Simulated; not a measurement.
Cost and result up the ladder for Si(CF3)H3 (CH₃F₃Si) (8 atoms). The state is a singlet with charge 0. Geometry: PBE0-D4/def2-SVP.

```xyz
8

C    -0.813   -0.275    0.409
F    -1.677   -0.767   -0.491
F    -1.424    0.746    1.028
F    -0.607   -1.230    1.326
Si    0.840    0.284   -0.422
H     1.704    0.869    0.639
H     0.504    1.294   -1.462
H     1.472   -0.921   -1.027
```

The program on 2 threads of AMD EPYC 9R45 on a shared host. Times are rough, and most runs start from the orbitals of an earlier one. PBE0-D4/def2-TZVP serves as the yardstick here, not as an exact answer. Differences are given only for rows in sets of like size (and for xTB, whose basis is part of the method), since another set adds its own error. Binding counts from free atoms at the same level (C triplet, F doublet, Si triplet, H doublet; other spins of the atoms weren't run), without zero-point energy or a counterpoise term.

LC-ωPBE has ω = 0.4 bohr⁻¹. HSE06 is defined as in plane-wave codes, on full-range PBE exchange. Correlated methods freeze 9 core orbitals. The rows differ in basis, and correlated rows in double-zeta sets carry the largest basis error. Another isomer (singlet) lies 6.44 eV lower at PBE0-D4/def2-TZVP; other spin states weren't run for this one.

Correlated methods converge slowly with the basis, most of all in double-zeta sets.

| level | functions | binding energy per atom (eV) | difference from PBE0-D4/def2-TZVP (eV) |
| --- | --- | --- | --- |
| r2SCAN-D4/def2-TZVP | 179 | 3.60 | 0.03 |
| MP2/def2-TZVP | 179 | 3.55 | -0.01 |
| HF/STO-3G | 32 | 2.88 | – |
| CCSD(T)/def2-SVP | 89 | 3.37 | – |
| PBE0-D4/def2-TZVP | 179 | 3.57 | 0.00 |
| PBE0-D4/def2-SVP | 89 | 3.61 | – |
| PBE-D4/def2-TZVP (with forces) | 179 | 3.68 | 0.11 |
| HSE06-D4/def2-TZVP | 179 | 3.57 | 0.00 |
| PBE-D4/def2-SVP | 89 | 3.75 | – |
| LC-ωPBE/def2-TZVP | 179 | 3.59 | 0.02 |
| revPBE-D4/def2-TZVP | 179 | 3.56 | -0.01 |

Question: Estimate how long each takes.

Answer: HF/STO-3G 0.1 s; PBE-D4/def2-SVP 0.5 s; PBE0-D4/def2-SVP 0.65 s; revPBE-D4/def2-TZVP 1.1 s; LC-ωPBE/def2-TZVP 1.1 s; PBE-D4/def2-TZVP (with forces) 1.2 s; MP2/def2-TZVP 1.3 s; PBE0-D4/def2-TZVP 1.4 s; HSE06-D4/def2-TZVP 1.5 s; r2SCAN-D4/def2-TZVP 1.7 s; CCSD(T)/def2-SVP 2.2 s. On shared hardware such times vary by a factor of up to 3.
